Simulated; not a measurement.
Valence configurations of neutral seaborgium (all share [Rn]). All-electron calculation, scalar-relativistic Kohn-Sham, r2SCAN, spin-unpolarised, spherical densities, finite nucleus; meta-GGA in the generalised Kohn-Sham scheme; Fermi nuclear charge, rms radius 5.97 fm (estimated from 0.836 A^(1/3) + 0.57 fm). Program: a radial shooting solver on a logarithmic mesh with Libxc functionals. Energies are relative to 5f14 6d4 7s2; eigenvalues in eV.

5f14 6d4 7s2: E (eV) 0.000; e(5f) -30.359; e(6d) -3.686; e(7s) -7.042
5f12 6d6 7s2: E (eV) 62.531; e(5f) -41.219; e(6d) -5.487; e(7s) -7.539
5f12 6d6 7s1 7p1: E (eV) 69.385; e(5f) -43.416; e(6d) -7.395; e(7p) -1.922; e(7s) -8.921
5f13 6d4 7s2 7p1: E (eV) 33.429; e(5f) -39.471; e(6d) -7.242; e(7p) -2.094; e(7s) -9.250
5f14 6d3 7s2 7p1: E (eV) 3.377; e(5f) -33.836; e(6d) -6.107; e(7p) -2.089; e(7s) -8.845
5f14 6d4 7s1 7p1: E (eV) 6.189; e(5f) -32.410; e(6d) -5.354; e(7p) -1.948; e(7s) -8.241
5f13 6d6 7p1: E (eV) 37.849; e(5f) -36.443; e(6d) -5.576; e(7p) -1.800
5f14 6d5 7s1: E (eV) 3.394; e(5f) -29.193; e(6d) -3.081; e(7s) -6.518
5f13 6d5 7s2: E (eV) 29.000; e(5f) -35.771; e(6d) -4.589; e(7s) -7.314
5f13.5 6d4.5 7s2: E (eV) 13.936; e(5f) -33.061; e(6d) -4.138; e(7s) -7.185

NIST lists [Rn] 5f14 6d4 7s2 as the ground configuration; this level of theory agrees among the configurations tried. The energies are those of spherical spin-averaged densities, not of single terms.

Cost: 10 timed runs behind this took 0.18 to 0.19 s of wall time each (median 0.19 s), on one thread (processor not recorded).
